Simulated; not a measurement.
Consider the formal exchange of groups at a B–N bond: `B/C=N\BF` + ethanol → `OCBF` + `B/C=N/C`.

Isolated molecules relaxed with PBE0-D4/def2-TZVP; ΔE leaves out vibrations. CBS: MP2 limit from def2 TZ/QZ plus the TZ coupled-cluster correction, frozen cores. This one scheme is used for every species. Double bonds are as drawn, so ΔE can hold a change between cis and trans. Functionals use def2-TZVPP. B3LYP here is the variant with VWN-RPA as its local correlation; programs differ in this. Each species was taken in one conformer, which may not be the lowest. Close contacts that the SMILES don't draw, and that count in the energies: N···B 1.97 Å in `B/C=N\BF`.

```json
{"level": "PBE-D4", "ΔE (eV)": "1.18"}
{"level": "B3LYP-D4", "ΔE (eV)": "1.06"}
{"level": "PBE", "ΔE (eV)": "1.17"}
{"level": "r2SCAN", "ΔE (eV)": "1.19"}
{"level": "B3LYP", "ΔE (eV)": "1.04"}
{"level": "HF/def2-TZVPP", "ΔE (eV)": "0.79"}
{"level": "CCSD(T)/def2-TZVPP", "ΔE (eV)": "1.07"}
{"level": "MP2/def2-QZVPP", "ΔE (eV)": "1.17"}
```

Q: What does CCSD(T)/CBS give? (An estimate is asked.)

A: the program gave: +1.07 eV. The listed levels differ from it by 0.11, -0.01, 0.10, 0.12, -0.03, -0.28, 0.00, 0.10 eV.

Largest T1 diagnostic among the species: 0.016.

In def2-TZVPP, CCSD(T) changes the Hartree–Fock value by +0.28 eV (the triples alone add +0.05 eV) and MP2 changes it by +0.38 eV. From PBE to PBE0 (25 % exact exchange), in def2-TZVPP and without D4, ΔE moves by −0.05 eV.

CCSD(T)/CBS has its own doubt, a few kJ/mol and more with outer-core shells, so smaller differences from it don't rank the levels.

Wall-clock times of runs on species here (8 to 10 atoms): PBE0-D4/def2-TZVPP single point (4 runs), 1.5 to 3.1 s each; B3LYP-D4/def2-TZVPP single point (4 runs), 2.2 to 4.1 s each; PBE0-D4/def2-TZVP relaxation (4 runs), 14 to 40 s each; PBE0-D4/def2-TZVP vibrational analysis (3 runs), 63 s to 2 min each. They ran on 2 threads of various AMD EPYC and Arm Neoverse processors (where recorded). Some hosts were shared, so the times are rough. The program was a development build.
